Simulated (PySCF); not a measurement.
The same groups moved round the core (benzene trifluoromethyl+boryl). Gas-phase values, no solvent. One relaxed conformer stands for each flexible species; it need not be the lowest. Strings in code marks are SMILES.

The HOMO–LUMO gap from two functionals at the same geometries (r2SCAN-D4/def2-SVP), both in PySCF: PBE-D3(BJ)/def2-TZVP and r2SCAN-D4/def2-TZVP. 

| species | PBE-D3(BJ)/def2-TZVP (eV) |
|---|---|
| `FC(F)(F)c1ccc(B)cc1` | 3.65 |
| `Bc1cccc(C(F)(F)F)c1` | 3.77 |
| `Bc1ccccc1C(F)(F)F` | 4.52 |

### Question
What does r2SCAN-D4/def2-TZVP give for each?

### Answer

- `FC(F)(F)c1ccc(B)cc1`: 4.01
- `Bc1cccc(C(F)(F)F)c1`: 4.16
- `Bc1ccccc1C(F)(F)F`: 4.86
Over these rows, drawn at random from the members with no instability flagged (it was tested for open shells, ions and some series alone), PBE minus r2SCAN-D4: mean -0.36 eV, from -0.38 eV to -0.34 eV.
